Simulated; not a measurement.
CH9NOSi, singlet: at a first-order saddle point.

in.yaml

```yaml
crystal:
  periodic: [false, false, false]
  atoms:
    - {symbol: Si, position_ang: [-1.270799, 0.687248, 0.278432]}
    - {symbol: N, position_ang: [-0.010619, -0.658597, 0.050765]}
    - {symbol: C, position_ang: [0.766165, -0.632773, -1.194418]}
    - {symbol: H, position_ang: [-2.421357, -0.031957, 0.893501]}
    - {symbol: H, position_ang: [-1.638398, 1.111227, -1.100841]}
    - {symbol: O, position_ang: [-0.464782, 1.715219, 1.168859]}
    - {symbol: H, position_ang: [0.691007, -0.299818, 0.902746]}
    - {symbol: H, position_ang: [1.282312, 0.418744, 1.716188]}
    - {symbol: H, position_ang: [-0.352022, -1.591454, 0.254144]}
    - {symbol: H, position_ang: [1.555800, -1.384819, -1.167920]}
    - {symbol: H, position_ang: [0.126054, -0.805050, -2.060714]}
    - {symbol: H, position_ang: [1.228894, 0.349887, -1.290735]}
    - {symbol: H, position_ang: [0.507645, 1.122044, 1.549993]}
basis:
  gaussian: {orbitals: def2-SVP}
correlation: {method: ccsd_t}
```

Run by:

```bash
dft run in.yaml --threads 4 --pin off --events-out ev --progress --plain --max-ram 9574MiB
```

The run's output:

```
Functional definition: HF
  name "HF"
  cite "Fock, Z. Phys. 61, 126 (1930) doi:10.1007/BF01340294"
  parent pbe
  exchange = exact_x
  correlation = 0
1051 factors; integrals over basis functions are off by at most 1.6e-3 eV
mean field evaluation 1: about -12542.0604 eV, gradient 4.2e1 eV
mean field evaluation 2: about -12542.0633 eV, gradient 4.2e1 eV
mean field evaluation 4: about -12546.0774 eV, gradient 3.9e0 eV
mean field evaluation 8: about -12546.1237 eV, gradient 1.9e-4 eV
mean field evaluation 16: about -12546.1204 eV, gradient 2.4e-1 eV
mean field -12546.12373347 eV, -461.0615431371 hartree, gradient 2.2e-6 eV, S^2 0.000000; 0 other end points of the search recorded, 0 dependent functions left out
8 core orbitals not correlated: weight in the atoms' cores, before any rotation towards them, 1.000 or more for the frozen orbitals, at most 0.000 for the correlated occupied ones
reference -12546.12373347 eV, -461.0615431371 hartree; 14, 14 occupied and 83, 83 virtual orbitals, 1051 factors
second order -17.81466421 eV of doubles, -0.00000000 eV of singles
cycle   1  -18.50450299 eV  change   -6.9e-1 eV  update   1.0e-1
cycle   2  -19.00772437 eV  change   -5.0e-1 eV  update   3.0e-2
cycle   3  -19.13670893 eV  change   -1.3e-1 eV  update   1.6e-2
cycle   4  -19.13304521 eV  change    3.7e-3 eV  update   3.5e-3
cycle   5  -19.13243829 eV  change    6.1e-4 eV  update   1.5e-3
cycle   6  -19.13279491 eV  change   -3.6e-4 eV  update   4.7e-4
cycle   7  -19.13263243 eV  change    1.6e-4 eV  update   2.2e-4
cycle   8  -19.13254338 eV  change    8.9e-5 eV  update   7.6e-5
cycle   9  -19.13255430 eV  change   -1.1e-5 eV  update   3.0e-5
perturbative correction -0.51648109 eV, -0.0189803300 hartree
Total energy: -12565.77276887 eV, -461.7836318691 hartree
```

The run took about 4.7 s on 4 CPU threads of an Arm Neoverse V1 (shared host).
